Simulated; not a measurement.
The numbers below are computed, except where a source is named.
Cf II, configuration [Xe] 4f14 5d10 5f10 6s1.5 6p6 7s1 6f0.5 (fractional occupations, a model configuration). Code: a radial shooting solver on a logarithmic mesh with Libxc functionals. Model: scalar-relativistic Kohn-Sham, SOGGA, spin-polarised, spherical densities, point nucleus; open shells are filled with parallel spins first (spin-orbit coupling, left out, can overturn this in heavy ions).

Local quantities along the radius. ELF = 1/(1 + alpha^2) is the electron localisation function; alpha = (tau - tau_W)/tau_unif compares the Pauli kinetic energy density with that of the uniform gas (summed over spins); -r V(r) is the screened charge that the Kohn-Sham potential of spin up presents (atomic units). tau is taken from the large components.

r (bohr),ELF,alpha,-r V(r)
0.0006111,1.000,0.01544,97.61
0.0008689,1.000,0.01819,97.41
0.001226,1.000,0.02223,97.14
0.001743,0.999,0.02885,96.76
0.002478,0.998,0.04041,96.22
0.003496,0.996,0.06205,95.49
0.00497,0.988,0.1100,94.47
0.007067,0.950,0.2296,93.08
0.01005,0.766,0.5525,91.23
0.01418,0.416,1.184,88.83
0.02016,0.369,1.308,85.64
0.02866,0.649,0.7355,81.59
0.04043,0.736,0.5989,76.61
0.05748,0.444,1.120,70.36
0.08174,0.443,1.122,62.99
0.1162,0.702,0.6515,54.60
0.1639,0.379,1.279,45.65
0.2331,0.554,0.8978,36.26
0.3315,0.666,0.7081,27.34
0.4675,0.295,1.545,19.79
0.6648,0.638,0.7535,13.41
0.9453,0.469,1.063,8.401
1.344,0.475,1.050,5.153
1.896,0.437,1.135,3.340
2.696,0.172,2.192,2.387
3.833,0.266,1.660,1.952
5.407,0.015,8.228,1.668
7.689,0.005,13.47,1.581
10.93,0.010,9.960,1.587
15.54,0.002,21.28,1.391
21.93,0.000,137.0,1.187

On this mesh the ELF has minima near r = 0.017, 0.069, 0.20, 0.47, 1.1, 2.7 bohr, which separate the shells, and maxima near 0.034 (0.74), 0.12 (0.70), 0.28 (0.71), 0.66 (0.64), 1.6 (0.51), 3.8 (0.27).

Cost: the calculation behind this needed 0.53 s of wall time on one thread (processor not recorded).
